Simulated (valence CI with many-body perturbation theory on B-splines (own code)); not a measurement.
Sensitivity of CI+MBPT for Rg LXI

Computed by valence CI with perturbative core correlation (CI+MBPT): five valence electrons over a frozen Dirac-Fock core [Kr] 4d10, a basis of 5 s, 5 p, 5 d, 5 f, 2 g functions for each j, with the one-electron correlation potential Σ1 (screened to all orders), the two-electron term Σ2, the three-electron term Σ3, Breit, model QED; selected single and double excitations, second order for the rest (own B-spline code, finite nucleus).

The last digits are not significant, and no measured levels were compared; by estimate large intervals hold to a few tenths of a per cent, small ones and those within an open d or f shell to about a per cent. Only levels of the ground parity were solved; by the run's estimate the other parity begins above the list, which can be wrong where configurations are misplaced. The start configuration was taken from a lighter ion of the sequence.

The reference run has the lowest level (4f5/2^5) J=5/2 and an ionisation energy of 3826.80 eV. Its largest variational space holds 9998 state functions.

Levels are named by their leading jj configuration (3d3/2^4 stands for four electrons in 3d with j = 3/2), which in mixed levels can hold well under half, so a name can repeat and another be missing. Letters in brackets count levels of one name in rising energy.

Changed runs:
A. box radius (bohr) 2.448 → 1.31
B. highest l in the core sums 6 → 4; scale of Σ1 1 → 0; scale of Σ2 1 → 0; three-electron term on → off
C. mean field of the open f shell in the denominators off → on
D. scale of Σ2 1 → 3 (bad on purpose)

Excitation energies of the reference run in cm⁻¹, and shifts in cm⁻¹:

```tsv
Level	Reference	A	B	C	D
(4f5/2^4 4f7/2) J=7/2 [a]	288990	+0.5	-7093	+115	+9788
(4f5/2^4 4f7/2) J=5/2 [a]	302984	+0.7	-6191	+108	+8231
(4f5/2^4 4f7/2) J=3/2 [a]	311801	+0.7	-6476	+113	+8669
(4f5/2^4 4f7/2) J=1/2	333100	+0.7	-5866	+107	+8256
(4f5/2^4 4f7/2) J=15/2	336686	-0.3	-6313	+138	+10245
(4f5/2^4 4f7/2) J=9/2 [a]	350703	+0.3	-5812	+114	+7304
(4f5/2^4 4f7/2) J=11/2 [a]	363797	+0.2	-5268	+116	+6126
(4f5/2^4 4f7/2) J=13/2	370333	+0.1	-4615	+115	+5732
(4f5/2^4 4f7/2) J=7/2 [b]	392815	+0.7	-4139	+91	+3143
(4f5/2^4 4f7/2) J=9/2 [b]	419022	+0.6	-2563	+77	-22
(4f5/2^4 4f7/2) J=5/2 [b]	437209	+0.9	-2137	+64	-3209
(4f5/2^4 4f7/2) J=11/2 [b]	452185	+0.6	-2073	+75	-2746
Ionisation energy (eV)	3826.80	+0.0022	-19.42	+0.43	+31.61
```

Time and hardware: 5 timed runs behind this took 2.3 to 3.2 min of wall time each (median 2.5 min), on one thread of Arm Neoverse N1. The hosts were shared with other jobs, which can slow a run.
